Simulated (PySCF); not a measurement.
## Vertical excitation energies

Compound: B(NCMe)Cl3, C₂H₃BCl₃N.
SMILES: `CC#N->B(Cl)(Cl)Cl`

Theory: TDDFT wB97X-D/def2-SVPD, vertical, gas phase, core orbitals frozen in the response (PySCF). Geometry: PBE0-D3(BJ)/def2-SVP; no solvent, vibrations or thermal averaging.

**Question.** Predict the UV-vis stick spectrum at this level.

**Answer.** 

| state | E (eV) | E (hartree) | f | main configurations (H = HOMO, L = LUMO) |
| --- | --- | --- | --- | --- |
| S1 | 5.94 | 0.2183 | 0.0036 | H→L/L+1 (≥92%) |
| S2 | 5.94 | 0.2185 | 0.0037 | H→L/L+1 (≥92%) |
| S3 | 6.30 | 0.2314 | 0.0012 | H-2/H-1→L/L+1 (≥90%) |
| S4 | 6.30 | 0.2315 | 0.0011 | H-2/H-1→L/L+1 (≥89%) |
| S5 | 6.30 | 0.2316 | 0.0003 | H-2/H-1→L/L+1 (≥85%) |
| S6 | 6.42 | 0.2359 | 0.052 | H-2/H-1→L/L+1 (≥87%) |
| S7 | 6.84 | 0.2512 | 0.0000 | H-3→L/L+1 (≥42%), H-4→L/L+1 (≥38%) |
| S8 | 6.90 | 0.2535 | 0.0015 | H-5→L/L+1 (≥79%), H-4→L/L+1 (≥11%) |
| S9 | 6.90 | 0.2537 | 0.0031 | H-5→L/L+1 (≥91%) |

Triplets, Tamm–Dancoff:

```tsv
state	E (eV)	λ (nm)	main configurations (H = HOMO, L = LUMO)
T1	5.85	211.9	H-2/H-1→L/L+1 (≥44%)
T2	5.86	211.5	H→L/L+1 (≥88%)
T3	5.86	211.4	H→L/L+1 (≥89%)
```

The lowest singlet level (S1/S2) comes at 209 nm (573 kJ/mol) in the ultraviolet; it is weak. The strongest level in the table is S6 at 6.42 eV (193 nm, f = 0.052). S1/S2, S3/S4/S5 and S8/S9 lie within about 0.01 eV of each other in each set. Löwdin shares by element: HOMO chlorine 100%; LUMO (one of a set within 0.03 eV) carbon 47%, nitrogen 34%, hydrogen 6% or more. The listed states span 0.96 eV, and the widest gap between neighbours is 0.42 eV (S6 to S7). Orbital energies (eV): HOMO-3 -10.73, HOMO-2 -10.13, HOMO-1 -10.13, HOMO -9.65, LUMO 0.19, LUMO+1 0.19, LUMO+2 1.05. Of the 9 states listed, 1 reaches f = 0.01 and 2 stay under 0.0005. Orbitals of the list HOMO-3 to LUMO+2 that lie within 0.01 eV of each other are written together with a slash and their weights summed (≥ marks a lower bound); for degenerate orbitals outside that list single weights are arbitrary. The window holds the lowest 10 singlets. The highest level found (6.96 eV, f 0.029 so far) is left out, since the window may have cut off a degenerate partner.

Run time: the TDDFT wB97X-D/def2-SVPD run behind this (10 atoms in its input) took 27 s (wall time) on one thread of Arm Neoverse V2, with a peak memory of 0.88 GiB. The host was shared with other jobs, which can slow a run.
